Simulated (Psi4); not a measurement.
The Psi4 input for TeCl4 with one Te–Cl bond stretched to 1.5 times its length. The UHF run ends on a broken-symmetry, spin-contaminated singlet (⟨S²⟩ = 1.02), to which the energy and dipole below belong:
```
memory 2 GB

molecule {
0 1
  Te   -0.00534842    0.01223355    0.48327654
  Cl    1.16596908   -1.49075955   -0.82644836
  Cl    1.90421897    1.50336856    0.12041395
  Cl   -1.71718141    2.16346607   -1.63122555
  Cl   -1.90725777   -1.49641785    0.15416827
}

set basis sto-3g
set reference uhf
set scf_type pk
set stability_analysis follow

energy('scf')
print_variables()
```

Task: What is the computed nuclear repulsion energy (HF/STO-3G (Psi4))?

Result: 952.8389 Eh

Task: Give the dipole moment at the level HF/STO-3G.

Result: 1.81 D

Task: Predict the number of basis functions from HF/STO-3G.

Result: 63

Task: Estimate the total energy that HF/STO-3G returns for this input.

Result: -8365.4022 Eh
